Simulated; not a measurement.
C$_{5}$H$_{5}$N, charge -1, doublet, geometry from GFN2-xTB (a state made from the parent by changing its charge; the spin is typed, not shown lowest) (a gas-phase anion, which may not be bound at this level). Base run: CAM-B3LYP/STO-3G.

Input for the program:
Input:
```yaml
crystal:
  periodic: [false, false, false]
  atoms:
    - {symbol: C, position_ang: [-0.46926224, 1.33866977, 0.04416804]}
    - {symbol: C, position_ang: [-1.34063257, 0.23148516, -0.15690653]}
    - {symbol: C, position_ang: [-0.83980818, -1.03142517, -0.19098206]}
    - {symbol: N, position_ang: [0.48338475, -1.37895722, -0.04549729]}
    - {symbol: C, position_ang: [1.30347217, -0.29127439, 0.14734094]}
    - {symbol: C, position_ang: [0.90633428, 1.00744257, 0.19778368]}
    - {symbol: H, position_ang: [-0.82752945, 2.36070275, 0.07788898]}
    - {symbol: H, position_ang: [-2.41048909, 0.40080075, -0.28333621]}
    - {symbol: H, position_ang: [-1.50399295, -1.88567391, -0.34506022]}
    - {symbol: H, position_ang: [2.35844679, -0.55183637, 0.26463705]}
    - {symbol: H, position_ang: [1.63925076, 1.79931966, 0.35592693]}
basis:
  gaussian:
    orbitals: STO-3G
hamiltonian:
  xc: cam_b3lyp
total_charge: -1
magnetization: {spin_polarized: true, initial_magnetization: 1}
```

Each row names what was changed in the base input (with any setting that the change needs).

| change | ΔE vs base (mEh) |
|---|---|
| base | 0.000 |
| occupation = up:A1:11 A2:2 B1:2 B2:7 down:A1:11 A2:1 B1:2 B2:7 | 33.369 |
| occupation = up:A1:11 A2:1 B1:3 B2:7 down:A1:11 A2:1 B1:2 B2:7 | 0.000 |
| symmetry_tolerance_ang = 0.01 | 0.000 |
| occupation = up:A1:10 A2:1 B1:3 B2:8 down:A1:11 A2:1 B1:2 B2:7 | 496.9 |
| occupation = up:A1:12 A2:1 B1:3 B2:6 down:A1:11 A2:1 B1:2 B2:7 | 610.7 |
| occupation = up:A1:10 A2:1 B1:4 B2:7 down:A1:11 A2:1 B1:2 B2:7 | 343.3 |

A gas-phase anion may not be bound at this level; its values then depend on the basis.
